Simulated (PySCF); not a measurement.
Spinor energies of Rf⁸⁴⁺ (rutherfordium, charge +84)

Start: [Ar] 3d2; 3d3/2 filled at m_j = +1/2, +3/2. Calculated with PySCF 2.14 in an even-tempered Gaussian basis (14 s from 36 bohr⁻², ratio 2.8; 13 p from 47 bohr⁻², ratio 2.8; 8 d from 47 bohr⁻², ratio 2.8; 3 f from 150 bohr⁻², ratio 3): generalised Hartree-Fock with the X2C-1e Hamiltonian and a Gaussian nucleus; one run each with spin-orbit coupling (SO) switched off, then screened by Boettger's factors.

```json
{"spinor shell": "1s1/2", "electrons": "2", "ε, spin-free (eV)": "-165651.3", "ε, screened SO (eV)": "-165469.4", "weight of nominal j (screened SO)": "1.000", "rms radius, screened SO (bohr)": "0.0125"}
{"spinor shell": "2s1/2", "electrons": "2", "ε, spin-free (eV)": "-38718.5", "ε, screened SO (eV)": "-38656.9", "weight of nominal j (screened SO)": "1.000", "rms radius, screened SO (bohr)": "0.0505"}
{"spinor shell": "2p1/2", "electrons": "2", "ε, spin-free (eV)": "-32215.1", "ε, screened SO (eV)": "-37731.6", "weight of nominal j (screened SO)": "1.000", "rms radius, screened SO (bohr)": "0.0417"}
{"spinor shell": "3s1/2", "electrons": "2", "ε, spin-free (eV)": "-14949.2", "ε, screened SO (eV)": "-14930.1", "weight of nominal j (screened SO)": "1.000", "rms radius, screened SO (bohr)": "0.126"}
{"spinor shell": "3p1/2", "electrons": "2", "ε, spin-free (eV)": "-13095.4", "ε, screened SO (eV)": "-14565.1", "weight of nominal j (screened SO)": "1.000", "rms radius, screened SO (bohr)": "0.118"}
{"spinor shell": "3p3/2", "electrons": "4", "ε, spin-free (eV)": "-13095.4", "ε, screened SO (eV)": "-12604.5", "weight of nominal j (screened SO)": "1.000", "rms radius, screened SO (bohr)": "0.138"}
{"spinor shell": "3d3/2", "electrons": "2", "ε, spin-free (eV)": "-11993.5", "ε, screened SO (eV)": "-12207.3", "weight of nominal j (screened SO)": "1.000", "rms radius, screened SO (bohr)": "0.116"}
```

(1) Where does 2p3/2 lie, and what is the 2p spin-orbit splitting (screened SO)?

```
   quantity     spin-free   screened SO
E (hartree)  -29411.00101  -29623.68705
        M_J             2             2
       ⟨J²⟩         8.000         6.001
       ⟨L²⟩        12.000        10.211
       ⟨S²⟩         2.000         1.749
```

Each row is a mean over spinors that exchange with the open shell spreads, by up to 56.309 eV (3p1/2).

Breit and QED terms are absent; they matter most for the inner s and p1/2 levels.

Densities and radii are taken from the X2C orbitals without a picture-change correction, which distorts them close to the nucleus.

Without spin-orbit coupling the j labels of p, d and f shells carry no meaning; the spin-free column gives the mean over the occupied spinors of each nl shell, and its ⟨J²⟩ belongs to a mixture of degenerate components.

Results:

(1) At -30451.1 eV, 7280.5 eV above 2p1/2.

Cost: of two timed runs behind this, the shorter took 7.4 s of wall time and the longer 16 s, on one thread of Arm Neoverse N1. The hosts were shared with other jobs, which can slow a run. Work shared with other runs, such as the integrals, isn't counted.
